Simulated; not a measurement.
Program: an electronic-structure code. Geometries: PBE0-D4/def2-TZVP. ΔE: electronic, gas phase. CCSD(T)/CBS adds triple-zeta CCSD(T) − MP2 to the extrapolated MP2 energy (def2 sets, frozen cores). DFT in def2-TZVPP. B3LYP here is the variant with VWN-RPA as its local correlation; programs differ in this. HSE06 is defined as in plane-wave codes. Elements past krypton have def2 core potentials. For Ga, I, Ti outer-core shells are correlated without core-valence functions, which leaves a few kJ/mol of doubt a bond. Scalar relativity is left out up to krypton. Each species was taken in one conformer, which may not be the lowest.

Consider the redistribution: `[CH3][Ti]([OH])([OH])[Cl]` + `[CH3][Ga]([F])[I]` → `[CH3][Ti]([OH])([OH])[F]` + `[CH3][Ga]([Cl])[I]`.

`[CH3][Ti]([OH])([OH])[Cl]`:

Z-matrix (Å, degrees):
```
C
Ti 1 2.052
H 1 1.093 2 109.6
H 1 1.093 2 109.4 3 120.3
H 1 1.094 2 108.7 3 -119.8
O 2 1.769 1 105.4 3 -58.9
O 2 1.779 1 105.1 3 60.9
Cl 2 2.215 1 106.2 3 -178.9
H 6 0.956 2 146.8 1 -119.9
H 7 0.957 2 138.4 1 -119.7
```

`[CH3][Ga]([F])[I]`:

```xyz
7

C    -0.840   -0.401   -0.412
Ga    0.687    0.448    0.444
F     0.442    1.722    1.624
I     3.079   -0.066    0.073
H    -0.736   -0.334   -1.496
H    -0.870   -1.456   -0.136
H    -1.762    0.087   -0.097
```

`[CH3][Ti]([OH])([OH])[F]`:

```xyz
10

C     0.763    0.883    0.895
Ti   -0.001   -0.540   -0.383
O    -1.074   -1.555    0.621
O    -0.874    0.369   -1.638
F     1.394   -1.436   -0.992
H     1.293    0.381    1.710
H     1.457    1.528    0.349
H    -0.047    1.490    1.308
H    -2.017   -1.698    0.700
H    -0.893    0.578   -2.570
```

`[CH3][Ga]([Cl])[I]`:

Z-matrix (Å, degrees):
```
C
Ga 1 1.948
H 1 1.091 2 109.6
H 1 1.092 2 109.1 3 118.3
H 1 1.089 2 110.4 3 -121.3
Cl 2 2.143 1 121.7 3 129.1
I 2 2.481 1 123.6 3 -51.2
```

| level | ΔE (kJ/mol) | difference from CCSD(T)/CBS |
| --- | --- | --- |
| LDA (SPW92) | -48.5 | -4.7 |
| PBE-D4 | -48.8 | -5.0 |
| revPBE-D4 | -48.9 | -5.1 |
| BLYP-D4 | -45.8 | -2.0 |
| r2SCAN-D4 | -46.6 | -2.8 |
| PBE0-D4 | -49.7 | -5.9 |
| B3LYP-D4 | -46.9 | -3.1 |
| r2SCANh-D4 | -47.1 | -3.3 |
| r2SCAN0-D4 | -47.9 | -4.1 |
| HSE06-D4 | -49.7 | -5.9 |
| BHLYP-D4 | -48.7 | -4.9 |
| CAM-B3LYP-D4 | -48.6 | -4.8 |
| ωB97M-V | -49.4 | -5.6 |
| B2PLYP | -42.7 | 1.1 |
| PBE-QIDH | -45.4 | -1.6 |
| PBE | -48.8 | -5.0 |
| revPBE | -49.1 | -5.3 |
| BLYP | -45.7 | -1.9 |
| r2SCAN | -46.7 | -2.9 |
| PBE0 | -49.7 | -5.9 |
| B3LYP | -46.8 | -3.0 |
| r2SCANh | -47.1 | -3.3 |
| r2SCAN0 | -47.9 | -4.1 |
| HSE06 | -49.7 | -5.9 |
| BHLYP | -48.1 | -4.3 |
| CAM-B3LYP | -48.5 | -4.7 |
| LC-ωPBE | -52.8 | -9.0 |
| RPA@PBE/def2-TZVPP | -44.7 | -0.9 |
| HF/def2-SVP | -51.5 | -7.7 |
| MP2/def2-SVP | -45.0 | -1.2 |
| CCSD/def2-SVP | -50.7 | -6.9 |
| CCSD(T)/def2-SVP | -47.0 | -3.2 |
| HF/def2-TZVPP | -51.0 | -7.2 |
| SCS-MP2/def2-TZVPP | -41.2 | 2.6 |
| CCSD/def2-TZVPP | -47.9 | -4.1 |
| HF/def2-QZVPP | -49.0 | -5.2 |
| SCS-MP2/def2-QZVPP | -40.0 | 3.8 |
| HF/CBS(def2) | -48.7 | -4.9 |
| MP2/CBS(def2) | -38.8 | 5.0 |
| CCSD/CBS(def2) | -47.1 | -3.3 |
| CCSD(T)/CBS | -43.8 | 0 |

Largest T1 diagnostic among the species: 0.022, so the coupled-cluster value is less sure than usual.

Leaving LDA and LC-ωPBE aside and taking each functional with its dispersion term where it has one, the values, not all of them listed here, spread over 7.3 kJ/mol, from ωB97X-V to B2PLYP. In def2-TZVPP, CCSD(T) changes the Hartree–Fock value by +6.4 kJ/mol (the triples alone add +3.4 kJ/mol) and MP2 changes it by +11.4 kJ/mol.

CCSD(T)/CBS has its own doubt, a few kJ/mol and more with outer-core shells, so smaller differences from it don't rank the levels.

Wall-clock times of runs on species here (7 to 10 atoms): revPBE-D4/def2-TZVPP single point (4 runs), 1.5 to 3.4 s each; PBE0-D4/def2-TZVPP single point (4 runs), 2.5 to 11 s each; B3LYP-D4/def2-TZVPP single point (4 runs), 3.3 to 15 s each; r2SCANh-D4/def2-TZVPP single point (4 runs), 3.4 to 16 s each; wB97M-V/def2-TZVPP single point (4 runs), 7.5 to 26 s each; PBE0-D4/def2-TZVP vibrational analysis (4 runs), 82 s to 4.1 min each. They ran on 2 to 4 threads of AMD EPYC 7B13 or Arm Neoverse V2 (where recorded). Some hosts were shared, and the program was a development build.
